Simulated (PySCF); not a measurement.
## How methods differ on the ionisation energy of Sg⁶³⁺

Sg⁶³⁺ [Kr] 4d7 (4F) → Sg⁶⁴⁺ [Kr] 4d6 (5D), as a difference of total energies. All numbers are calculated (PySCF 2.14, the spin-free X2C one-electron Hamiltonian (Gaussian nucleus), in an uncontracted even-tempered set (18 s from 10 bohr⁻², ratio 2.5; 14 p from 13 bohr⁻², ratio 2.5; 8 d from 13 bohr⁻², ratio 2.5; 4 f from 60 bohr⁻², ratio 2.7; 3 g from 90 bohr⁻², ratio 2.7)). The calculations carry no spin-orbit coupling.

```tsv
method	ionisation energy (eV)
UHF	4402.7
M06-L	4405.5
r2SCAN0	4404.8
```

Spin-orbit coupling is strong in these open shells (close to jj coupling). The scalar numbers leave it out and a first-order estimate fails, so it can dominate the gap to the real levels.

Breit and QED terms and the two-electron picture change are absent.

For comparison: 4360 ± 19 eV (theoretical estimate listed by NIST; NIST Atomic Spectra Database, ionization energies).
